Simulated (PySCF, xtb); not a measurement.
C2H5ClF2Si, SMILES CC(F)(F)[SiH2]Cl. Other conformers were not sampled.

Harmonic wavenumbers (cm⁻¹) from xtb with GFN2-xTB at its own minimum, in rising order: 33, 105, 176, 206, 236, 357, 368, 450, 488, 531, 568, 621, 697, 751, 887, 920, 1088, 1118, 1160, 1388, 1461, 1471, 2308, 2337, 3032, 3051, 3055.

Task: What does PBE0-D3(BJ)/def2-SVP (PySCF) give at its own minimum? (Estimate from the structure and the level; the computed values follow.)

Result: 60, 110, 209, 236, 262, 374, 398, 495, 562, 596, 667, 698, 853, 925, 943, 956, 1172, 1203, 1222, 1394, 1448, 1452, 2266, 2289, 3072, 3179, 3190. Paired by order, the mean absolute difference is 60 cm⁻¹ and the zero-point energies are 41.3 and 43.2 kcal/mol.
